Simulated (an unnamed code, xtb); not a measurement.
# Ligand exchange: CBrF3 + BH2(OH) → CHF3O + BH2Br

Gas-phase species: CBrF3 (bromofluoroform) `FC(F)(F)Br`, singlet; BH2(OH), singlet; CHF3O `OC(F)(F)F`, singlet; BH2Br `BBr`, singlet. The partners trade Br for OH: C–Br and B–OH bonds give way to C–OH and B–Br.

Shapes, held fixed at every level: PBE0-D4/def2-TZVP. Programs: unnamed code, xtb 6.7.1, xtb 6.7.1 later snapshot. The zero-point and thermal change to 298 K, harmonic and unscaled (PBE0-D4/def2-TZVP), is -0.9 kJ/mol.

Task: Estimate ΔH(298 K) of this reaction.

Result: The highest level, CCSD(T)/def2-TZVPP, gives ΔH(298 K) = -3.1 kJ/mol; the levels span -24.0 to +38.4. That is about zero within the method's error. They disagree on the sign: 4 of 9 are positive. The column of differences is taken from that level and isn't an error. No measured value is set beside it here. Relativity is left out for Br. Outer-core shells of Br are correlated, in sets that cover them unevenly.

```
               level                    kind  ΔH(298 K) (kJ/mol)  less CCSD(T)/def2-TZVPP
            GFN1-xTB          semi-empirical               +38.4                    +41.5
       HF/def2-TZVPP            Hartree–Fock               -24.0                    -20.9
r2SCAN-D4/def2-TZVPP                meta-GGA                +3.1                     +6.2
 B3LYP-D4/def2-TZVPP           global hybrid               +10.1                    +13.2
  wB97X-V/def2-TZVPP  range-separated hybrid                +0.4                     +3.5
      MP2/def2-TZVPP     perturbation theory                -0.7                     +2.4
    CCSD(T)/def2-SVP   coupled cluster or CI               -14.2                    -11.1
     CCSD/def2-TZVPP   coupled cluster or CI                -6.5                     -3.4
  CCSD(T)/def2-TZVPP   coupled cluster or CI                -3.1                      0.0
```

Run times: PBE0-D4/def2-TZVP vibrational analysis in the unnamed code (4 runs, 4 to 6 atoms), 13 to 60 s each on 2 to 4 threads. The times give a sense of scale. Some hosts were shared with other jobs. The unnamed code was a development build.
